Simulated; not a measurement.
The same molecule with X = B, Al, Ga, In. PBE0-D4/def2-TZVP geometries, multiplicity 1. Each molecule was computed in one conformer, which needn't be the lowest.

Elements past krypton have def2 core potentials. Scalar relativity is left out up to krypton.

```json
{"X": "Al", "molecule": "`[CH3][Al-]([OH2+])([Cl])[Cl]`", "mean X–C bond length / Å": "1.934", "mean X–Cl bond length / Å": "2.138", "mean X–O bond length / Å": "1.979", "LUMO energy (PBE/def2-TZVPP) / eV": "-1.36", "HOMO–LUMO gap (PBE0/def2-TZVPP) / eV": "7.71", "LUMO energy (B3LYP/def2-TZVPP) / eV": "-0.86"}
{"X": "Ga", "molecule": "`[CH3][Ga-]([OH2+])([Cl])[Cl]`", "mean X–C bond length / Å": "1.946", "mean X–Cl bond length / Å": "2.183", "mean X–O bond length / Å": "2.119", "LUMO energy (PBE/def2-TZVPP) / eV": "-1.20", "HOMO–LUMO gap (PBE0/def2-TZVPP) / eV": "8.02", "LUMO energy (B3LYP/def2-TZVPP) / eV": "-0.68"}
{"X": "In", "molecule": "`[CH3][In-]([OH2+])([Cl])[Cl]`", "mean X–C bond length / Å": "2.125", "mean X–Cl bond length / Å": "2.361", "mean X–O bond length / Å": "2.340", "LUMO energy (PBE/def2-TZVPP) / eV": "-1.89", "HOMO–LUMO gap (PBE0/def2-TZVPP) / eV": "7.24", "LUMO energy (B3LYP/def2-TZVPP) / eV": "-1.31"}
```

Question: Give the row for X = B, `C[B-]([OH2+])(Cl)Cl`. (Best estimate.)

Answer: Computed: 
```
X               molecule  mean X–C bond length / Å  mean X–Cl bond length / Å  mean X–O bond length / Å  LUMO energy (PBE/def2-TZVPP) / eV  HOMO–LUMO gap (PBE0/def2-TZVPP) / eV  LUMO energy (B3LYP/def2-TZVPP) / eV
B  `C[B-]([OH2+])(Cl)Cl`                     1.570                      1.839                     1.679                              -1.09                                  8.09                                -0.59
```

From B to In the mean X–C bond length rises at each step, by 0.555 Å in all; the mean X–Cl bond length rises at each step, by 0.522 Å in all; the mean X–O bond length rises at each step, by 0.661 Å in all; the LUMO energy (PBE/def2-TZVPP) isn't monotonic: highest at B, lowest at In; the HOMO–LUMO gap (PBE0/def2-TZVPP) isn't monotonic: highest at B, lowest at In; the LUMO energy (B3LYP/def2-TZVPP) isn't monotonic: highest at B, lowest at In. Bonds lengthen as the atom grows down the group.

B3LYP here is the variant with VWN-RPA as its local correlation; programs differ in this.

Positive LUMOs are unbound, so they and the gaps depend on the basis.

Wall-clock times of runs on species here (10 atoms): PBE0-D4/def2-TZVPP single point (4 runs), 3.1 to 15 s each on 2 to 4 threads; PBE0-D4/def2-TZVP relaxation (4 runs), 20 s to 3.6 min each on 2 to 4 threads, plus one NVIDIA H100 GPU for one of the runs; PBE0-D4/def2-TZVP vibrational analysis (3 runs), 65 s to 10 min each on 2 to 4 threads, plus one NVIDIA H100 GPU for one of the runs. They ran on various AMD EPYC, Arm Neoverse and Intel Xeon processors. The hosts and some GPUs were shared, and the program was a development build.
